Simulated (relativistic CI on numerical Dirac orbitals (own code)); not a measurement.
Computed by Dirac-Coulomb-Breit CI, KLI orbitals optimised for each configuration, model QED (radiative potential, 1s self-energy scaled to tabulated hydrogen-like ionisation energies), unscaled Slater integrals (own radial code, finite nucleus).

CI space (outside the closed core [Ar] 3d10): 4s2.4p6, 4s2.4p5.4d, 4s2.4p5.4f, 4s.4p6.4d, 4s.4p6.4f, 4s2.4p5.5s, 4p6.4d.4f, 4s2.4p5.5p, 4s2.4p5.5d, 4s.4p6.5s, 4s2.4p5.5f, 4s2.4p5.5g, 4s.4p6.5p, 4s2.4p5.6s, 4p6.4f.5s, 4s.4p6.5d, 4s2.4p5.6p, 4s.4p6.5f, 4s.4p6.5g, 4s2.4p5.6d, 4s2.4p5.6f, 4p6.4d2, 4p5.4d3, 4p5.4d2.4f, 4p5.4d2.5s, 4p5.4d2.5p, 4p6.4f2, 4p5.4d.4f2, 4p5.4f3, 4p5.4f2.5s, 4p5.4f2.5p, 4p6.4d.5s, 4p5.4d.4f.5s, 4p5.4d.5s2, 4p5.4d.5s.5p. Double excitations out of closed p, d and f shells are left out; levels of such configurations are missing from the list, as are those of other unlisted configurations, and high levels can miss mixing partners. These lack a partner that the ground configuration has and come out too high: 4s2.4p5.5d, 4s2.4p5.5f, 4s2.4p5.5g, 4s2.4p5.6s, 4s2.4p5.6p.

At this charge energies of transitions that change n are usually good to better than 1 %, and those within a shell (Δn = 0) to a few per cent.

Outline of the computed level scheme of Mt LXXIV. Lowest level of each configuration: 4s2.4p6 1S_0 at 0.00 eV; 4s2.4p5.4d 3P°_0 at 279.99 eV; 4s2.4p5.4f 3D_1 at 766.58 eV; 4s.4p6.4d 3D_1 at 1313.11 eV; 4s.4p6.4f 3F°_2 at 1796.86 eV; 4s2.4p5.5s 3P°_2 at 1831.70 eV; 4s2.4p5.5p 3P_1 at 1935.93 eV; 4s2.4p5.5d 3P°_0 at 2441.12 eV.

Some strong electric-dipole decays among the lowest 45 levels: 4s2.4p5.5s 1P°_1 → 4s2.4p6 1S_0 (4.7e+13 s⁻¹); 4s2.4p5.4d 3D°_1 → 4s2.4p6 1S_0 (3.7e+13 s⁻¹); 4s.4p6.4d 3D_2 → 4s2.4p5.4d 3F°_3 (2.7e+13 s⁻¹); 4s2.4p5.5p 3D_2 → 4s2.4p5.4d 3F°_3 (2.6e+13 s⁻¹); 4s.4p6.4f 3F°_3 → 4s2.4p5.4f 3G_4 (2.5e+13 s⁻¹); 4s.4p6.4f 3F°_4 → 4s2.4p5.4f 3G_5 (2.4e+13 s⁻¹); 4s.4p6.4d 3D_3 → 4s2.4p5.4d 3F°_4 (2.4e+13 s⁻¹); 4s.4p6.4d 3D_1 → 4s2.4p5.4d 3P°_1 (1.7e+13 s⁻¹).

LS names give the leading component of a level, which can be under half, so a name can repeat, a term be missing and a line seem to break the LS rules.

The calculation behind this took 4.7 s of wall time on one thread of Arm Neoverse V1. The host was shared, so the time is rough.
